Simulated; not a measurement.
Input:

Input:
```yaml
crystal:
  periodic: [false, false, false]
  atoms:
    - {symbol: F, position_ang: [-0.83296762, -1.19948248, -0.20036379]}
    - {symbol: As, position_ang: [0.01934330, 0.03191291, 0.68778837]}
    - {symbol: F, position_ang: [1.43526717, -0.11453461, -0.24590201]}
    - {symbol: F, position_ang: [-0.59582661, 1.26751416, -0.24852571]}
basis:
  gaussian:
    orbitals: def2-TZVP
hamiltonian:
  xc: b3lyp
  dispersion: d3bj
magnetization: {spin_polarized: true, initial_magnetization: 2}
relax: {f_tol: 0.002, max_steps: 150}
```

Question: Predict the final energy.

Answer: -2535.53496 Eh (B3LYP-D3(BJ)/def2-TZVP), for AsF3 relaxed in the triplet state (unrestricted, ⟨S²⟩ = 2.006), where it becomes planar and roughly T-shaped. This is an excited state: the ground state is the pyramidal closed-shell singlet. The basis has 141 functions.
